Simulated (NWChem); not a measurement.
```csv
,SMILES,formula,geometry optimised at
A,OCC1CC1,C4H8O,PBE-D3(BJ)/def2-SVP
B,[Br][Be][I],BeIBr,PBE-D3(BJ)/def2-SVP
C,Cl[Se]I,SeICl,PBE0/def2-SVP
D,[SiH3][Cd][SiH3],CdSi2H6,PBE0/def2-SVP
```

### Question
Rank by vertical ionisation energy (ΔSCF), lowest first, as NWChem gives it at r2SCAN/def2-SVP; def2 core potentials past Kr. Flexible species stand in one conformer each, which need not be the lowest.

### Answer
D (8.46 eV), C (8.80 eV), A (9.27 eV), B (10.23 eV)
